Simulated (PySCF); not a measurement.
IIn, charge +1, doublet, at a GFN2-xTB geometry (such geometries of metal compounds can be far from the true shape) (a state made from the parent by changing its charge; the spin is typed, not shown lowest) (core potentials on I, In).

Here is a job for PySCF.
```python
from pyscf import gto, scf, dft, solvent

mol = gto.Mole()
mol.atom = '''
    In   -0.00000000   -0.00000000   -1.69320015
    I     0.00000000    0.00000000    1.56541146
'''
mol.basis = 'def2-svpd'
mol.ecp = {'I': 'def2-svpd', 'In': 'def2-svpd'}
mol.charge = 1
mol.spin = 1
mol.verbose = 4
mol.build()

mf = dft.UKS(mol)
mf.xc = 'm062x'
mf = mf.PCM()
mf.with_solvent.method = 'IEF-PCM'
mf.with_solvent.eps = 1.8819
mf.kernel()
```

Problem. What <S^2> does PySCF with M062X/def2-SVPD, IEF-PCM(n-hexane) give?

Solution. 0.757

Problem. What Mulliken (on the basis functions themselves) charges in atom order does M062X/def2-SVPD, IEF-PCM(n-hexane) give?

Solution. In1 1.00, I2 0.00

Problem. What HOMO energy does M062X/def2-SVPD, IEF-PCM(n-hexane) give?

Solution. -11.31 eV

These values belong to the state on which the SCF converged, which isn't shown to be the lowest.
